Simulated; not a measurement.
Relaxing a trial structure of CH2ClGaSi

The starting geometry of this gas-phase singlet was optimised with GFN2-xTB.

```
atom    x (Å)    y (Å)    z (Å)
   C   0.3742  -1.9438  -0.9961
  Cl  -1.9434  -0.1739  -3.7146
  Ga  -1.4101   1.7506  -2.6620
  Si  -0.0464  -0.2486  -1.2458
   H   1.0286  -2.2882  -0.2089
   H   0.0007  -2.7377  -1.6265
```

**Question.** Predict what becomes of its bonds when it is optimised with PBE0-D3(BJ)/def2-SVP.

**Answer.** A new bond forms, giving a structure with Cl2 bridging Ga3 and Si4, given below by its coordinates. Distances that change by over a tenth: Cl2–Ga3 (2.26 → 2.69 Å). Contacts that close: Cl2–Si4 (3.11 → 2.24 Å).

The energy falls by 0.58 eV over 15 steps:

```tsv
step	E − E(last) (eV)
1	0.582
3	0.210
4	0.101
6	0.056
7	0.020
9	0.004
10	0.000
12	0.000
13	0.000
15	0.000
```

Final geometry (Å):

| atom | x (Å) | y (Å) | z (Å) |
| --- | --- | --- | --- |
| C | 0.2636 | -1.8923 | -1.1346 |
| Cl | -1.6470 | -0.5384 | -3.3880 |
| Ga | -1.2450 | 1.9369 | -2.4146 |
| Si | -0.3104 | -0.3427 | -1.6059 |
| H | 0.9346 | -1.9754 | -0.2726 |
| H | 0.0077 | -2.8297 | -1.6381 |

Frequencies at the end are all real (lowest 54 cm⁻¹). Run with an electronic-structure code, 32 s on 2 threads of Arm Neoverse V1 (shared host).
